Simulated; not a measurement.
Coulomb parameter of the 5f shell of the neptunium ion Np+ in the model configuration [Rn] 5f2.5 6d1 7s1 7p1.5, as a second difference U = [E(n + 0.25) + E(n - 0.25) - 2 E(n)] / (0.25)^2 with all orbitals relaxed. "Bare": the charge of the atom changes with n. "Screened": the 7p shell takes up the change at fixed total charge, which measures U(5f,5f) + U(7p,7p) - 2 U(5f,7p). All-electron calculation, scalar-relativistic Kohn-Sham, SCAN, spin-unpolarised, spherical densities, finite nucleus; meta-GGA in the generalised Kohn-Sham scheme; Fermi nuclear charge, rms radius 5.7436 fm. Program: a radial shooting solver on a logarithmic mesh with Libxc functionals. Estimate both.

Answer. U(bare) = 12.455 eV, U(screened by 7p) = 5.463 eV, against the Slater integral F0(5f,5f) = 19.350 eV with frozen orbitals.

Run times: 5 timed runs behind this took 0.16 to 0.19 s of wall time each (median 0.17 s), on one thread (processor not recorded).
